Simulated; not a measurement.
Question: Coulomb parameter of the 4d shell of the cadmium ion Cd3+ in the model configuration [Kr] 4d8 5s1, as a second difference U = [E(n + 0.25) + E(n - 0.25) - 2 E(n)] / (0.25)^2 with all orbitals relaxed. "Bare": the charge of the atom changes with n. "Screened": the 5s shell takes up the change at fixed total charge, which measures U(4d,4d) + U(5s,5s) - 2 U(4d,5s). Calculated with a radial shooting solver on a logarithmic mesh with Libxc functionals: scalar-relativistic Kohn-Sham, PBE, spin-unpolarised, spherical densities, point nucleus. Estimate both.

Answer: U(bare) = 16.406 eV, U(screened by 5s) = 2.745 eV, against the Slater integral F0(4d,4d) = 21.099 eV with frozen orbitals.

Time and hardware: 5 timed runs behind this took 0.09 s of wall time each, on one thread (processor not recorded).
